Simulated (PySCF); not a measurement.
Cl4F2Ga2, singlet, at a GFN2-xTB geometry (such geometries of metal compounds can be far from the true shape), with bond 5-1 at 1.3 times its length; TPSS/STO-3G (PySCF).

The PySCF input:
```python
from pyscf import gto, scf, dft

mol = gto.Mole()
mol.atom = '''
    Ga    1.61342749    0.00143415    0.00081136
    Ga   -1.61342749   -0.00143415   -0.00081136
    F    -0.00110633    1.24695478   -0.00411769
    Cl    2.33949676    0.00845802    1.93276290
    Cl    2.55985782   -0.00601659   -2.50977503
    F     0.00110633   -1.24695478    0.00411769
    Cl   -2.34145082    0.00429719    1.93040894
    Cl   -2.33949676   -0.00845802   -1.93276290
'''
mol.basis = 'sto-3g'
mol.verbose = 4
mol.build()

mf = dft.RKS(mol)
mf.xc = 'tpss'
mf.init_guess = 'sap'
mf.kernel()
```

Output, abridged:

```
PySCF version 2.14.0

[INPUT] verbose = 4
[INPUT] num. atoms = 8
[INPUT] num. electrons = 148
[INPUT] charge = 0
[INPUT] spin (= nelec alpha-beta = 2S) = 0
[INPUT] symmetry False subgroup None
[INPUT] Mole.unit = angstrom
[INPUT] Symbol           X                Y                Z      unit          X                Y                Z       unit  Magmom
[INPUT]  1 Ga     1.613427490000   0.001434150000   0.000811360000 AA    3.048936077944   0.002710150722   0.001533248188 Bohr   0.0
[INPUT]  2 Ga    -1.613427490000  -0.001434150000  -0.000811360000 AA   -3.048936077944  -0.002710150722  -0.001533248188 Bohr   0.0
[INPUT]  3 F     -0.001106330000   1.246954780000  -0.004117690000 AA   -0.002090660703   2.356403023917  -0.007781306366 Bohr   0.0
[INPUT]  4 Cl     2.339496760000   0.008458020000   1.932762900000 AA    4.421008145707   0.015983341356   3.652392544720 Bohr   0.0
[INPUT]  5 Cl     2.559857820000  -0.006016590000  -2.509775030000 AA    4.837430197626  -0.011369707304  -4.742787440972 Bohr   0.0
[INPUT]  6 F      0.001106330000  -1.246954780000   0.004117690000 AA    0.002090660703  -2.356403023917   0.007781306366 Bohr   0.0
[INPUT]  7 Cl    -2.341450820000   0.004297190000   1.930408940000 AA   -4.424700783938   0.008120512205   3.647944205012 Bohr   0.0
[INPUT]  8 Cl    -2.339496760000  -0.008458020000  -1.932762900000 AA   -4.421008145707  -0.015983341356  -3.652392544720 Bohr   0.0

nuclear repulsion = 1597.78580791499
number of shells = 42
number of NR pGTOs = 246
number of NR cGTOs = 82
basis = sto-3g
ecp = {}

******** <class 'pyscf.dft.rks.RKS'> ********
method = RKS
initial guess = sap
damping factor = 0
level_shift factor = 0
DIIS = <class 'pyscf.scf.diis.CDIIS'>
diis_start_cycle = 1
diis_space = 8
diis_damp = 0
SCF conv_tol = 1e-09
SCF conv_tol_grad = None
SCF max_cycles = 50
direct_scf = True
direct_scf_tol = 1e-13
XC library pyscf.dft.libxc version 7.1.2
    S. Lehtola, C. Steigemann, M. J. T. Oliveira, and M. A. L. Marques,  SoftwareX 7, 1–5 (2018)
XC functionals = tpss
    J. Tao, J. P. Perdew, V. N. Staroverov, and G. E. Scuseria,  Phys. Rev. Lett. 91, 146401 (2003)
    J. P. Perdew, J. Tao, V. N. Staroverov, and G. E. Scuseria,  J. Chem. Phys. 120, 6898 (2004)
    J. Tao, J. P. Perdew, V. N. Staroverov, and G. E. Scuseria,  Phys. Rev. Lett. 91, 146401 (2003)
    J. P. Perdew, J. Tao, V. N. Staroverov, and G. E. Scuseria,  J. Chem. Phys. 120, 6898 (2004)
radial grids:
    Treutler-Ahlrichs [JCP 102, 346 (1995); DOI:10.1063/1.469408] (M4) radial grids

becke partition: Becke, JCP 88, 2547 (1988); DOI:10.1063/1.454033
pruning grids: <function nwchem_prune>
grids dens level: 3
symmetrized grids: False
atomic radii adjust function: <function treutler_atomic_radii_adjust>
small_rho_cutoff = 0
Set gradient conv threshold to 3.16228e-05
Initial guess from superposition of atomic potentials (doi:10.1021/acs.jctc.8b01089)
This is the Gaussian fit version as described in doi:10.1063/5.0004046.
Found SAP basis sapgrasplarge
  HOMO = -0.327925966515843  LUMO = -0.280528501560502  gap/eV = 1.28975
tot grids = 145856
init E= -5821.92885829425
  HOMO = 0.409029383664223  LUMO = 0.41102001213699  gap/eV = 0.05417
cycle= 1 E= -5776.73694791816  delta_E= 45.2  |g|= 8.15  |ddm|= 12.5
  HOMO = -0.0588800753330911  LUMO = -0.0513178498013061  gap/eV = 0.20578
cycle= 2 E= -5806.81341998906  delta_E= -30.1  |g|= 2.79  |ddm|=   10
  HOMO = 0.831079765205896  LUMO = 0.987557327660663  gap/eV = 4.25797
cycle= 3 E= -5764.26046613718  delta_E= 42.6  |g|= 4.89  |ddm|= 12.1
  HOMO = 0.330859187918275  LUMO = 0.380937988727363  gap/eV = 1.36271
cycle= 4 E= -5778.17855912293  delta_E= -13.9  |g|= 3.74  |ddm|= 8.42
  HOMO = 0.129818327854909  LUMO = 0.142746524367921  gap/eV = 0.35179
cycle= 5 E= -5806.37221194221  delta_E= -28.2  |g|=  2.1  |ddm|= 8.68
  HOMO = 0.322915819966468  LUMO = 0.325362502588765  gap/eV = 0.06658
cycle= 6 E= -5812.03354569576  delta_E= -5.66  |g|= 3.14  |ddm|= 13.3
  HOMO = 0.156066262167728  LUMO = 0.15744477354036  gap/eV = 0.03751
cycle= 7 E= -5784.63036825728  delta_E= 27.4  |g|= 8.16  |ddm|= 6.11
  HOMO = 0.160941459457791  LUMO = 0.16379516123865  gap/eV = 0.07765
cycle= 8 E= -5784.47925528677  delta_E= 0.151  |g|= 9.07  |ddm|= 1.37
  HOMO = 0.157910724455684  LUMO = 0.160554361973745  gap/eV = 0.07194
cycle= 9 E= -5785.16816694457  delta_E= -0.689  |g|= 9.37  |ddm|= 0.22
  HOMO = 0.155709254062833  LUMO = 0.158282020910581  gap/eV = 0.07001
cycle= 10 E= -5790.89588992436  delta_E= -5.73  |g|= 10.1  |ddm|= 1.67
  HOMO = 0.259114294616748  LUMO = 0.303140146326643  gap/eV = 1.19800
cycle= 11 E= -5806.04060304909  delta_E= -15.1  |g|= 2.59  |ddm|= 6.56
  HOMO = 0.30900238023794  LUMO = 0.513697636326532  gap/eV = 5.57004
cycle= 12 E= -5764.32478067861  delta_E= 41.7  |g|= 5.95  |ddm|= 13.6
  HOMO = 0.299770618533447  LUMO = 0.31495831225334  gap/eV = 0.41328
cycle= 13 E= -5774.99713625843  delta_E= -10.7  |g|=  5.7  |ddm|= 7.21
  HOMO = 0.429965515396594  LUMO = 0.43793521424806  gap/eV = 0.21687
cycle= 14 E= -5804.78269818294  delta_E= -29.8  |g|= 2.74  |ddm|= 9.91
  HOMO = 0.420283716533841  LUMO = 0.442305004415914  gap/eV = 0.59923
cycle= 15 E= -5802.73069349523  delta_E= 2.05  |g|= 4.09  |ddm|=  8.5
  HOMO = 0.115144944398208  LUMO = 0.116784986041121  gap/eV = 0.04463
cycle= 16 E= -5813.66958968582  delta_E= -10.9  |g|= 5.07  |ddm|= 9.27
  HOMO = 0.232778735268571  LUMO = 0.258397070383965  gap/eV = 0.69711
cycle= 17 E= -5777.97614943895  delta_E= 35.7  |g|= 5.37  |ddm|= 7.31
  HOMO = 0.0370165925952142  LUMO = 0.0493188083191942  gap/eV = 0.33476
cycle= 18 E= -5810.85642436767  delta_E= -32.9  |g|= 3.69  |ddm|= 7.73
  HOMO = -0.0180169575471537  LUMO = -0.0166023713480286  gap/eV = 0.03849
cycle= 19 E= -5819.36789072626  delta_E= -8.51  |g|= 1.83  |ddm|= 4.55
  HOMO = 0.172416078930543  LUMO = 0.197755650746038  gap/eV = 0.68952
cycle= 20 E= -5795.30960264748  delta_E= 24.1  |g|= 8.21  |ddm|= 11.1
  HOMO = 0.156180063344044  LUMO = 0.189910218747033  gap/eV = 0.91784
cycle= 21 E= -5789.79903655771  delta_E= 5.51  |g|= 10.2  |ddm|= 1.07
  HOMO = -0.0963982640884797  LUMO = -0.0831481171220098  gap/eV = 0.36055
cycle= 22 E= -5808.10144033244  delta_E= -18.3  |g|= 2.87  |ddm|= 4.93
  HOMO = -0.0687095593113634  LUMO = -0.0466066484866259  gap/eV = 0.60145
cycle= 23 E= -5810.75092224032  delta_E= -2.65  |g|= 2.29  |ddm|= 11.9
  HOMO = 0.073815995449826  LUMO = 0.0756479332463307  gap/eV = 0.04985
cycle= 24 E= -5812.24299809025  delta_E= -1.49  |g|= 4.85  |ddm|= 9.58
  HOMO = -0.0910276510484902  LUMO = -0.0574475815848284  gap/eV = 0.91376
cycle= 25 E= -5821.83800508749  delta_E= -9.6  |g|= 0.941  |ddm|= 6.18
  HOMO = 0.113131027448146  LUMO = 0.128757239693727  gap/eV = 0.42521
cycle= 26 E= -5780.45490364026  delta_E= 41.4  |g|=  9.3  |ddm|= 8.42
  HOMO = 0.0612376784935433  LUMO = 0.0686414193917681  gap/eV = 0.20147
cycle= 27 E= -5808.60361708083  delta_E= -28.1  |g|= 5.57  |ddm|= 5.47
  HOMO = 0.166349852478805  LUMO = 0.195875213940485  gap/eV = 0.80343
cycle= 28 E= -5775.213343661  delta_E= 33.4  |g|= 5.17  |ddm|= 7.72
  HOMO = 0.0121211213411097  LUMO = 0.0269955765499807  gap/eV = 0.40475
cycle= 29 E= -5810.3089661153  delta_E= -35.1  |g|= 5.22  |ddm|= 8.01
  HOMO = 0.00831460372895632  LUMO = 0.022312791194705  gap/eV = 0.38091
cycle= 30 E= -5810.49158040693  delta_E= -0.183  |g|= 5.18  |ddm|= 0.157
  HOMO = 0.0788964983209328  LUMO = 0.141961467896398  gap/eV = 1.71609
cycle= 31 E= -5775.59549769243  delta_E= 34.9  |g|=  9.9  |ddm|= 7.34
  HOMO = -0.0728462230458488  LUMO = -0.0461942249062703  gap/eV = 0.72524
cycle= 32 E= -5815.48657689614  delta_E= -39.9  |g|= 2.44  |ddm|=  8.1
  HOMO = -0.0505131530196947  LUMO = -0.0494708828925214  gap/eV = 0.02836
cycle= 33 E= -5819.17167734182  delta_E= -3.69  |g|= 2.55  |ddm|= 6.31
  HOMO = 0.032087201754192  LUMO = 0.0457062631734842  gap/eV = 0.37059
cycle= 34 E= -5811.37746492983  delta_E= 7.79  |g|= 4.61  |ddm|= 7.26
  HOMO = -0.140092221457947  LUMO = -0.0948183612814732  gap/eV = 1.23196
cycle= 35 E= -5821.88674799988  delta_E= -10.5  |g|= 0.871  |ddm|= 7.28
  HOMO = -0.0523010912787369  LUMO = -0.0488617954035563  gap/eV = 0.09359
cycle= 36 E= -5819.17323800193  delta_E= 2.71  |g|= 2.54  |ddm|= 4.42
  HOMO = 0.16121804277556  LUMO = 0.186826624920646  gap/eV = 0.69685
cycle= 37 E= -5773.23794318002  delta_E= 45.9  |g|= 4.79  |ddm|= 8.61
  HOMO = -0.0138719606338487  LUMO = -0.000271132496466209  gap/eV = 0.37010
cycle= 38 E= -5811.14565495501  delta_E= -37.9  |g|= 4.92  |ddm|= 8.33
  HOMO = -0.0126491905755068  LUMO = 0.00035668772426739  gap/eV = 0.35391
cycle= 39 E= -5811.06454802322  delta_E= 0.0811  |g|= 4.96  |ddm|= 0.154
  HOMO = -0.0280055654082751  LUMO = -0.0162706171539528  gap/eV = 0.31932
cycle= 40 E= -5811.94173351991  delta_E= -0.877  |g|= 4.99  |ddm|= 0.534
  HOMO = -0.0499446539522047  LUMO = -0.023352202843926  gap/eV = 0.72362
cycle= 41 E= -5816.07701076445  delta_E= -4.14  |g|= 2.36  |ddm|= 5.93
  HOMO = -0.0177952360496672  LUMO = -0.00245201858699667  gap/eV = 0.41751
cycle= 42 E= -5811.35629571346  delta_E= 4.72  |g|= 4.83  |ddm|= 5.94
  HOMO = -0.0422300637516814  LUMO = -0.0355800999955913  gap/eV = 0.18095
cycle= 43 E= -5819.43668190885  delta_E= -8.08  |g|= 2.27  |ddm|= 3.59
  HOMO = -0.0695671373285742  LUMO = -0.0513929687184241  gap/eV = 0.49454
cycle= 44 E= -5819.3788284052  delta_E= 0.0579  |g|= 2.25  |ddm|= 5.11
  HOMO = -0.171167075102201  LUMO = -0.110130300878062  gap/eV = 1.66090
cycle= 45 E= -5822.04649018336  delta_E= -2.67  |g|= 0.707  |ddm|= 4.49
  HOMO = 0.127439776770696  LUMO = 0.154534596021406  gap/eV = 0.73729
cycle= 46 E= -5773.16062782441  delta_E= 48.9  |g|= 4.69  |ddm|= 9.38
  HOMO = -0.0215407182566301  LUMO = -0.0177595084463176  gap/eV = 0.10289
cycle= 47 E= -5809.38716030413  delta_E= -36.2  |g|= 5.75  |ddm|= 8.06
  HOMO = -0.00518734417208333  LUMO = -0.00367476593276164  gap/eV = 0.04116
cycle= 48 E= -5808.94297088387  delta_E= 0.444  |g|= 5.87  |ddm|= 1.69
  HOMO = 0.00883563414013433  LUMO = 0.0100427215538018  gap/eV = 0.03285
cycle= 49 E= -5808.12720973615  delta_E= 0.816  |g|= 6.26  |ddm|= 0.828
  HOMO = -0.0373052916262585  LUMO = -0.0358045935502132  gap/eV = 0.04084
cycle= 50 E= -5809.55679561842  delta_E= -1.43  |g|= 6.21  |ddm|= 3.42
SCF not converged.
SCF energy = -5809.55679561842
```

Convergence was not reached.
